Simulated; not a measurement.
The same group exchange along the group O, S, Se, Te.

Calculated with an electronic-structure code (gas phase, PBE0-D4/def2-TZVP geometries, no zero-point term in ΔE). CCSD(T)/CBS is the MP2 limit (def2-TZVPP, def2-QZVPP) plus CCSD(T) − MP2 in def2-TZVPP, frozen cores. This one scheme is used for every species. DFT in def2-TZVPP. Elements past krypton have def2 core potentials. For Se, Te outer-core shells are correlated without core-valence functions, which leaves a few kJ/mol of doubt a bond. Scalar relativity is left out up to krypton. One conformer a species, not always the lowest.

| reaction | r2SCAN-D4 (kcal/mol) | CCSD/CBS(def2) (kcal/mol) | PBE-D4 (kcal/mol) | B2PLYP (kcal/mol) |
| --- | --- | --- | --- | --- |
| `CCO[SiH3]` + `C=C[SiH3]` → `C=C([SiH3])[SiH3]` + `CCO` | 19.9 | 20.8 | 17.1 | 21.5 |
| `CCS[SiH3]` + `C=C[SiH3]` → `C=C([SiH3])[SiH3]` + `CCS` | 12.7 | 12.2 | 12.2 | 12.3 |
| `CC[Se][SiH3]` + `C=C[SiH3]` → `C=C([SiH3])[SiH3]` + `CC[SeH]` | 13.5 | 13.6 | 13.1 | 13.2 |
| `CC[Te][SiH3]` + `C=C[SiH3]` → `C=C([SiH3])[SiH3]` + `CC[TeH]` | 13.5 | 13.5 | 13.7 | 13.1 |

(1) Give the CCSD(T)/CBS values in the same order. (An estimate is asked.)

Largest T1 diagnostic: 0.012, for `C=C([SiH3])[SiH3]`.

Results:

(1) The calculation gave: 20.1, 12.1, 13.5, 13.5 kcal/mol.

Wall times of runs on species here (9 to 12 atoms): PBE-D4/def2-TZVPP single point (10 runs), 1.7 to 6 s each; PBE0-D4/def2-TZVP vibrational analysis (9 runs), 50 s to 6.6 min each. They ran on 2 to 4 threads of various Arm Neoverse and Intel Xeon processors (where recorded). Some hosts were shared, and the program was a development build.
